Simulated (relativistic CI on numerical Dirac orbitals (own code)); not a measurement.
**Energy levels of Bk²⁷⁺**

Computed by Dirac-Coulomb-Breit CI, KLI orbitals optimised for each configuration, a model potential for QED, unscaled Slater integrals (own radial code, finite nucleus).

Configurations in the expansion (outside the closed core [Kr] 4d10 4f14): 5s²5p⁶5d², 5s²5p⁶5d5f, 5s²5p⁵5d³, 5s²5p⁶5d6s, 5s²5p⁶5d5g, 5s5p⁶5d³, 5s²5p⁵5d²5f, 5s²5p⁶5d6p, 5s²5p⁶5f6s, 5s²5p⁵5d²5g, 5s5p⁶5d²5f, 5s²5p⁶6s6p, 5s²5p⁶5d6d, 5s²5p⁵5d²6s, 5s²5p⁶5f5g, 5s5p⁶5d²5g, 5s²5p⁶5d6f, 5s²5p⁶5d7s, 5s²5p⁵5d²6p, 5s²5p⁶5g6p, 5s²5p⁶5f², 5s²5p⁵5f³, 5s²5p⁶6s², 5s²5p⁵5f6s², 5s²5p⁶5g², 5s²5p⁵5f5g², 5p⁶5d⁴, 5p⁵5d⁵, 5p⁵5d⁴5f, 5s²5p⁶5f6p, 5s²5p⁵5f²6p, 5s²5p⁶6p², 5s²5p⁵5f6p², 5s²5p⁶5g6s, 5s²5p⁵5f5g6s. Double excitations out of closed p, d and f shells are left out; levels of such configurations are missing from the list, as are those of other unlisted configurations, and high levels can miss mixing partners. These lack a partner that the ground configuration has and come out too high: 5s²5p⁵5d²5g, 5s5p⁶5d²5f, 5s²5p⁵5d²6s, 5s5p⁶5d²5g, 5s²5p⁵5d²6p.

The lowest level is 5s²5p⁶5d² ³F2, with 74 % of that term; Hund's rules for 5s²5p⁶5d² give ³F with J = 2, in agreement.

| No. | Configuration | Term | J | E (cm⁻¹) | % | Landé g | Lifetime (s) | jj configuration (%) |
| --- | --- | --- | --- | --- | --- | --- | --- | --- |
| 1 | 5s²5p⁶5d² | ³F | 2 | 0 | 74 | 0.765 |  | 5d3/2^2 (99) |
| 2 | 5s²5p⁶5d² | ³P | 0 | 45066 | 72 |  | 2.89e-01 | 5d3/2^2 (98) |
| 3 | 5s²5p⁶5d² | ³F | 3 | 120628 | 99 | 1.081 | 3.00e-05 | 5d3/2 5d5/2 (99) |
| 4 | 5s²5p⁶5d² | ³P | 2 | 141164 | 49 | 1.179 | 5.99e-05 | 5d3/2 5d5/2 (99) |
| 5 | 5s²5p⁶5d² | ³P | 1 | 148066 | 99 | 1.499 | 6.04e-05 | 5d3/2 5d5/2 (99) |
| 6 | 5s²5p⁶5d² | ¹G | 4 | 148424 | 68 | 1.077 | 5.40e-03 | 5d3/2 5d5/2 (97) |
| 7 | 5s²5p⁶5d² | ³F | 4 | 258347 | 68 | 1.168 | 2.20e-05 | 5d5/2^2 (97) |
| 8 | 5s²5p⁶5d² | ³P | 2 | 273760 | 47 | 1.215 | 2.04e-05 | 5d5/2^2 (99) |
| 9 | 5s²5p⁶5d² | ¹S | 0 | 326459 | 72 |  | 1.17e-05 | 5d5/2^2 (98) |
| 10 | 5s²5p⁵5d³ | ³D° | 2 | 935986 | 26 | 1.115 | 2.72e-10 | 5p3/2^3 5d3/2^3 (94) |
| 11 | 5s²5p⁵5d³ | ⁵D° | 1 | 945510 | 31 | 1.003 | 2.13e-10 | 5p3/2^3 5d3/2^3 (89) |
| 12 | 5s²5p⁵5d³ | ⁵D° | 0 | 954725 | 56 |  | 2.12e-09 | 5p3/2^3 5d3/2^3 (94) |
| 13 | 5s²5p⁵5d³ | ³F° | 3 | 963893 | 24 | 1.072 | 5.51e-10 | 5p3/2^3 5d3/2^3 (95) |
| 14 | 5s²5p⁵5d³ | ⁵F° | 3 | 1034327 | 36 | 1.304 | 4.08e-10 | 5p3/2^3 5d3/2^2 5d5/2 (94) |
| 15 | 5s²5p⁵5d³ | ⁵S° | 2 | 1046207 | 33 | 1.622 | 2.32e-10 | 5p3/2^3 5d3/2^2 5d5/2 (94) |
| 16 | 5s²5p⁵5d³ | ⁵G° | 4 | 1048514 | 31 | 1.213 | 5.08e-10 | 5p3/2^3 5d3/2^2 5d5/2 (95) |
| 17 | 5s²5p⁵5d³ | ³F° | 2 | 1059693 | 41 | 1.044 | 1.91e-10 | 5p3/2^3 5d3/2^2 5d5/2 (94) |
| 18 | 5s²5p⁵5d³ | ⁵D° | 1 | 1064295 | 40 | 0.958 | 1.25e-10 | 5p3/2^3 5d3/2^2 5d5/2 (96) |
| 19 | 5s²5p⁵5d³ | ³G° | 5 | 1068322 | 30 | 1.172 | 2.38e-10 | 5p3/2^3 5d3/2^2 5d5/2 (93) |
| 20 | 5s²5p⁵5d³ | ³G° | 3 | 1071065 | 44 | 1.011 | 2.22e-10 | 5p3/2^3 5d3/2^2 5d5/2 (95) |
| 21 | 5s²5p⁵5d³ | ³P° | 0 | 1071944 | 42 |  | 2.87e-10 | 5p3/2^3 5d3/2^2 5d5/2 (90) |
| 22 | 5s²5p⁵5d³ | ³F° | 4 | 1072047 | 32 | 1.128 | 3.53e-10 | 5p3/2^3 5d3/2^2 5d5/2 (95) |
| 23 | 5s²5p⁵5d³ | ³H° | 6 | 1074875 | 44 | 1.131 | 1.33e-02 | 5p3/2^3 5d3/2^2 5d5/2 (97) |
| 24 | 5s²5p⁵5d³ | ³G° | 4 | 1090436 | 30 | 1.108 | 8.38e-10 | 5p3/2^3 5d3/2^2 5d5/2 (96) |
| 25 | 5s²5p⁵5d³ | ³D° | 2 | 1093889 | 31 | 1.202 | 4.07e-10 | 5p3/2^3 5d3/2^2 5d5/2 (95) |
| 26 | 5s²5p⁵5d³ | ³S° | 1 | 1094080 | 34 | 1.634 | 1.14e-10 | 5p3/2^3 5d3/2^2 5d5/2 (95) |
| 27 | 5s²5p⁵5d³ | ³G° | 3 | 1095349 | 25 | 1.170 | 3.50e-10 | 5p3/2^3 5d3/2^2 5d5/2 (93) |
| 28 | 5s²5p⁵5d³ | ³G° | 5 | 1114141 | 32 | 1.090 | 8.75e-10 | 5p3/2^3 5d3/2^2 5d5/2 (96) |
| 29 | 5s²5p⁵5d³ | ⁵D° | 4 | 1125389 | 31 | 1.225 | 1.37e-08 | 5p3/2^3 5d3/2^2 5d5/2 (89) |
| 30 | 5s²5p⁵5d³ | ³P° | 2 | 1135459 | 35 | 1.284 | 1.49e-10 | 5p3/2^3 5d3/2^2 5d5/2 (93) |
| 31 | 5s²5p⁵5d³ | ³G° | 3 | 1137151 | 55 | 0.847 | 5.52e-12 | 5p3/2^3 5d3/2^2 5d5/2 (70) |
| 32 | 5s²5p⁵5d³ | ³D° | 3 | 1159826 | 39 | 1.248 | 5.84e-11 | 5p3/2^3 5d3/2^2 5d5/2 (87) |
| 33 | 5s²5p⁵5d³ | ³G° | 4 | 1163160 | 26 | 1.231 | 8.57e-10 | 5p3/2^3 5d3/2 5d5/2^2 (92) |
| 34 | 5s²5p⁵5d³ | ³F° | 2 | 1165214 | 39 | 0.831 | 2.99e-12 | 5p3/2^3 5d3/2^2 5d5/2 (72) |
| 35 | 5s²5p⁵5d³ | ³D° | 2 | 1173155 | 32 | 1.258 | 3.26e-10 | 5p3/2^3 5d3/2 5d5/2^2 (96) |
| 36 | 5s²5p⁵5d³ | ⁵G° | 5 | 1175894 | 33 | 1.214 | 2.11e-10 | 5p3/2^3 5d3/2 5d5/2^2 (91) |
| 37 | 5s²5p⁵5d³ | ³P° | 1 | 1185996 | 28 | 0.873 | 2.22e-12 | 5p3/2^3 5d3/2^2 5d5/2 (77) |
| 38 | 5s²5p⁵5d³ | ⁵G° | 6 | 1186534 | 52 | 1.188 | 3.58e-05 | 5p3/2^3 5d3/2 5d5/2^2 (94) |
| 39 | 5s²5p⁵5d³ | ³G° | 3 | 1195674 | 21 | 1.173 | 5.01e-11 | 5p3/2^3 5d3/2 5d5/2^2 (93) |
| 40 | 5s²5p⁵5d³ | ³D° | 2 | 1196302 | 33 | 1.282 | 4.35e-11 | 5p3/2^3 5d3/2 5d5/2^2 (90) |
| 41 | 5s²5p⁵5d³ | ³P° | 1 | 1198453 | 48 | 1.313 | 5.34e-12 | 5p3/2^3 5d3/2 5d5/2^2 (69) |
| 42 | 5s²5p⁵5d³ | ³G° | 4 | 1201833 | 32 | 1.159 | 1.41e-10 | 5p3/2^3 5d3/2 5d5/2^2 (94) |
| 43 | 5s²5p⁵5d³ | ³G° | 5 | 1203480 | 35 | 1.156 | 2.47e-10 | 5p3/2^3 5d3/2 5d5/2^2 (95) |
| 44 | 5s²5p⁵5d³ | ³I° | 7 | 1203865 | 100 | 1.141 | 8.82e-05 | 5p3/2^3 5d3/2 5d5/2^2 (100) |
| 45 | 5s²5p⁵5d³ | ³D° | 1 | 1205545 | 34 | 0.944 | 3.83e-12 | 5p3/2^3 5d3/2^2 5d5/2 (46) |

Energies count from the lowest computed level; ° marks odd parity; lifetimes are radiative, by E1, M1, E2, M2, E3 decay to levels of this space only. Filled j subshells are mostly left out of the jj labels.

The mean weight of the leading LS term, summed over parents, in these 45 levels is 44 %, and that of the leading jj configuration (from the same eigenvectors) 92 %, so jj coupling describes them better and the LS labels are nominal.

At this charge energies of transitions that change n are usually good to better than 1 %, and those within a shell (Δn = 0) to a few per cent. Terms inside the open d or f shell come out 10 to 20 % too wide with unscaled integrals.

LS names give the leading component of a level, which can be under half, so a name can repeat, a term be missing and a line seem to break the LS rules.

Cost: the calculation behind this took 10 s of wall time on one thread of Arm Neoverse V2. The host was shared with other jobs.
